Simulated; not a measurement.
Reactions of CH$_{3}$ClF$_{2}$SSi, SMILES `CS[Si](F)(F)Cl`.

Isolated molecules relaxed with PBE0-D4/def2-TZVP; ΔE leaves out vibrations. CBS: MP2 limit from def2 TZ/QZ plus the TZ coupled-cluster correction, frozen cores. This one scheme is used for every species. DFT in def2-TZVPP. Elements past krypton have def2 core potentials. For W outer-core shells are correlated without core-valence functions, which leaves a few kJ/mol of doubt a bond. Each species was taken in one conformer, which may not be the lowest.

```
                                                                                              reaction  CCSD(T)/CBS(def2) (kJ/mol)
                                              `CS[Si](F)(F)Cl` + acetylene → `C#C[Si](F)(F)Cl` + CH₃SH                          23
`CS[Si](F)(F)Cl` + `[OH][W]([OH])([OH])([OH])=[S]` → `C[O][W]([OH])([OH])([OH])=[S]` + `F[Si](F)(S)Cl`                          26
                                                 `CS[Si](F)(F)Cl` + `COCN` → `CNCOC` + `F[Si](F)(S)Cl`                           ?
                                           `CS[Si](F)(F)Cl` + `C[Si]Cl` → `C[Si](F)(F)Cl` + `CS[Si]Cl`                         -69
                                                  `CS[Si](F)(F)Cl` + ethane → `CC[Si](F)(F)Cl` + CH₃SH                          52
                                     `CS[Si](F)(F)Cl` + `C#CO[SiH3]` → `F[Si](F)(Cl)O[SiH3]` + `C#CSC`                        -141
                                   `CS[Si](F)(F)Cl` + `CB(C)[SiH3]` → `F[Si](F)([SiH3])Cl` + `CSB(C)C`                           ?
```

(1) Fill in the missing values. (Best estimate.)

Largest T1 diagnostic: 0.022, for `[OH][W]([OH])([OH])([OH])=[S]`.

## Answers

(1) Computed: `CS[Si](F)(F)Cl` + `COCN` → `CNCOC` + `F[Si](F)(S)Cl`: +20.5 kJ/mol; `CS[Si](F)(F)Cl` + `CB(C)[SiH3]` → `F[Si](F)([SiH3])Cl` + `CSB(C)C`: -52.8 kJ/mol.

Wall-clock times of runs on species here (4 to 14 atoms): PBE0-D4/def2-TZVPP single point (20 runs), 0.35 to 8.5 s each on 2 to 4 threads, plus one NVIDIA H100 GPU for 2 of the runs; PBE0-D4/def2-TZVP vibrational analysis (19 runs), 6 s to 5.2 min each on 2 to 4 threads, plus one NVIDIA H100 GPU for 2 of the runs. They ran on various AMD EPYC, Arm Neoverse and Intel Xeon processors (where recorded). Some hosts and some GPUs were shared with other jobs. The program was a development build.
